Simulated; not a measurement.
A nudged elastic band was laid between two geometries of CH$_{3}$BN$_{2}$O (8 atoms, charge 0, multiplicity 1).

Theory: RKS PBE/def2-SVP.

| Item | Value |
| --- | --- |
| movable images | 5 |
| climbing image | yes |
| spring | 5.0 eV/Å² |
| optimiser | quadratic models (default) |
| start path | through a guess of the saddle point |
| force threshold | 0.03 eV/Å |
| iteration limit | 60 |
| end points | relaxed |

Image 0:

```xyz
8
Properties=species:S:1:pos:R:3
N 1.558 -1.676 1.326
C 0.832 -0.981 0.720
B -0.164 -0.088 -0.098
N 0.101 1.285 -0.233
O -1.281 -0.642 -0.677
H 0.914 1.739 0.177
H -0.518 1.904 -0.756
H -1.351 -1.598 -0.514
```

Image 6:

```xyz
8
Properties=species:S:1:pos:R:3
N 1.849 -1.506 1.472
C 1.005 -1.000 0.833
B -0.100 -0.285 -0.016
N 0.037 1.103 -0.234
O -1.119 -1.077 -0.481
H 0.822 1.632 0.143
H -0.620 1.671 -0.769
H -1.782 -0.594 -1.003
```

Task: What changes between the two ends?

Result: No bond is made or broken. The height of N4 over the plane of its neighbours goes from 0.00 to 0.00 Å.

Task: What energy profile does the band end with?

Result: The run converged. The highest image is number 3 of 0 to 6, 0.37 eV above the first end and 0.27 eV above the last; the last end lies 0.10 eV above the first. A vibrational analysis at the climbing image gives one clearly imaginary mode, 528i cm⁻¹: a first-order saddle point.

```tsv
image	path coordinate (Å)	energy (eV)	height of N4 over the plane of its neighbours (Å)
0	0.00	0.00	0.00
1	0.36	0.08	0.01
2	0.73	0.26	0.00
3	1.09	0.37	-0.02
4	1.39	0.29	-0.02
5	1.70	0.16	-0.01
6	2.00	0.10	0.00
```

Task: What is the geometry of the highest image?

Result: 
```xyz
8
Properties=species:S:1:pos:R:3
N 1.730 -1.565 1.446
C 0.914 -0.959 0.860
B -0.183 -0.170 0.055
N 0.092 1.170 -0.261
O -1.378 -0.788 -0.264
H 0.951 1.646 0.017
H -0.582 1.760 -0.751
H -1.453 -1.152 -1.160
```

Task: What are the harmonic wavenumbers there?

Result: 528i, 165, 239, 371, 513, 523, 563, 612, 676, 847, 874, 1235, 1387, 1548, 2259, 3512, 3622, 3814 cm⁻¹.

Run time: 110 s on 1 thread of Intel(R) Xeon(R) Platinum 8488C (Sapphire Rapids) (shared host), peak memory 0.14 GiB.
